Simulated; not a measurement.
Po LXXIV, configuration [Ne] 3s1.

All-electron calculation, scalar-relativistic Kohn-Sham, PBE, spin-polarised, spherical densities, finite nucleus; open shells are filled with parallel spins first (spin-orbit coupling, left out, can overturn this in heavy ions); Fermi nuclear charge, rms radius 5.5628 fm. Program: a radial shooting solver on a logarithmic mesh with Libxc functionals.

Energy parts (hartree):
total: -15042.3796
kinetic: 17855.9741
electron-nucleus: -33754.5088
Hartree: 1021.7661
exchange-correlation: -165.6110

Orbitals (lengths in bohr, moments of r in powers of bohr; r(max) is where P^2 peaks; r(90%) holds 90 % of the orbital's charge):
[
 {"orbital": "1s up", "occ.": "1", "eigenvalue (hartree)": "-3681.626", "<r>": "0.01553", "r(max)": "0.009477", "<r^2>": "0.0003350", "r(90%)": "0.0285"},
 {"orbital": "1s down", "occ.": "1", "eigenvalue (hartree)": "-3681.428", "<r>": "0.01553", "r(max)": "0.009478", "<r^2>": "0.0003350", "r(90%)": "0.0285"},
 {"orbital": "2s up", "occ.": "1", "eigenvalue (hartree)": "-860.6026", "<r>": "0.06452", "r(max)": "0.05486", "<r^2>": "0.004930", "r(90%)": "0.100"},
 {"orbital": "2s down", "occ.": "1", "eigenvalue (hartree)": "-860.3717", "<r>": "0.06451", "r(max)": "0.05487", "<r^2>": "0.004928", "r(90%)": "0.100"},
 {"orbital": "2p up", "occ.": "3", "eigenvalue (hartree)": "-771.6259", "<r>": "0.05864", "r(max)": "0.04576", "<r^2>": "0.004192", "r(90%)": "0.0954"},
 {"orbital": "2p down", "occ.": "3", "eigenvalue (hartree)": "-771.4155", "<r>": "0.05862", "r(max)": "0.04576", "<r^2>": "0.004190", "r(90%)": "0.0954"},
 {"orbital": "3s up", "occ.": "1", "eigenvalue (hartree)": "-355.6010", "<r>": "0.1549", "r(max)": "0.1474", "<r^2>": "0.02740", "r(90%)": "0.225"},
 {"orbital": "3s down", "occ.": "0", "eigenvalue (hartree)": "-354.5676", "<r>": "0.1548", "r(max)": "0.1473", "<r^2>": "0.02735", "r(90%)": "0.225"},
 {"orbital": "3p up", "occ.": "0", "eigenvalue (hartree)": "-329.6663", "<r>": "0.1537", "r(max)": "0.1458", "<r^2>": "0.02731", "r(90%)": "0.228"},
 {"orbital": "3p down", "occ.": "0", "eigenvalue (hartree)": "-328.6557", "<r>": "0.1535", "r(max)": "0.1456", "<r^2>": "0.02725", "r(90%)": "0.227"},
 {"orbital": "4s up", "occ.": "0", "eigenvalue (hartree)": "-191.8376", "<r>": "0.2860", "r(max)": "0.2902", "<r^2>": "0.09224", "r(90%)": "0.403"}
]

The highest occupied level is 3s up at -9676.4 eV. Summed over all electrons, <r^2> = 0.06307 bohr^2, which gives a Langevin (diamagnetic) susceptibility term of -0.05 x 10^-6 cm^3/mol. The spin density at the nucleus is 59869 e/bohr^3 (1s 180, 2s -23, 3s 59712). The density falls to 0.001 e/bohr^3 at r = 0.44 bohr. The electron density at the nucleus is 3.433e+06 e/bohr^3 (large components only). Spin moment in Bohr magnetons: 1. For comparison, the ionisation energy in NIST's Atomic Spectra Database is 9710 eV (theoretical). In exact Kohn-Sham theory the highest level is minus the ionisation energy; the functional's error, spin-orbit coupling or QED terms that a run lacks, the filling of open shells and the uncertainty of a tabulated value can all part the two.

Timing: the calculation behind this took 0.1 s of wall time on one thread (processor not recorded).
